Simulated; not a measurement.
Values are calculated unless marked as measured or tabulated.
W XXXVI, 39 electrons, occupied as [Kr] 4d2 5s1 (not the ground configuration). Code: a radial shooting solver on a logarithmic mesh with Libxc functionals. Model: Dirac Kohn-Sham, PBE, spin-unpolarised, spherical densities, point nucleus; open shells are shared between the two j in proportion to 2j + 1.

Unscreened Slater integrals over Kohn-Sham orbitals (eV). Large and small components are both included. Empty in this configuration: 5p1/2.

\begin{tabular}{lr}
integral & value \\ \hline
F0(5s1/2,5s1/2) & 34.137 \\
F0(5s1/2,4d5/2) & 40.460 \\
G2(5s1/2,4d5/2) & 4.6107 \\
F0(5s1/2,4d3/2) & 40.596 \\
G2(5s1/2,4d3/2) & 4.5185 \\
F0(5s1/2,4p3/2) & 40.380 \\
G1(5s1/2,4p3/2) & 4.1792 \\
F0(5s1/2,5p1/2) & 33.968 \\
G1(5s1/2,5p1/2) & 23.130 \\
F0(4d5/2,4d5/2) & 57.521 \\
F2(4d5/2,4d5/2) & 29.330 \\
F4(4d5/2,4d5/2) & 19.992 \\
F0(4d5/2,4d3/2) & 57.941 \\
F2(4d5/2,4d3/2) & 29.502 \\
G2(4d5/2,4d3/2) & 29.367 \\
G4(4d5/2,4d3/2) & 20.022 \\
F0(4d5/2,4p3/2) & 57.172 \\
F2(4d5/2,4p3/2) & 29.277 \\
G1(4d5/2,4p3/2) & 36.142 \\
G3(4d5/2,4p3/2) & 23.240 \\
F0(4d5/2,5p1/2) & 40.224 \\
G3(4d5/2,5p1/2) & 4.4409 \\
F0(4d3/2,4d3/2) & 58.376 \\
F2(4d3/2,4d3/2) & 29.700 \\
F0(4d3/2,4p3/2) & 57.577 \\
F2(4d3/2,4p3/2) & 29.407 \\
G1(4d3/2,4p3/2) & 35.958 \\
G3(4d3/2,4p3/2) & 23.176 \\
F0(4d3/2,5p1/2) & 40.363 \\
G1(4d3/2,5p1/2) & 4.2315 \\
F0(4p3/2,4p3/2) & 56.996 \\
F2(4p3/2,4p3/2) & 29.676 \\
F0(4p3/2,5p1/2) & 40.142 \\
G2(4p3/2,5p1/2) & 4.2005 \\
F0(5p1/2,5p1/2) & 33.810 \\
\end{tabular}

Time and hardware: the calculation behind this took 0.14 s of wall time on one thread (processor not recorded).
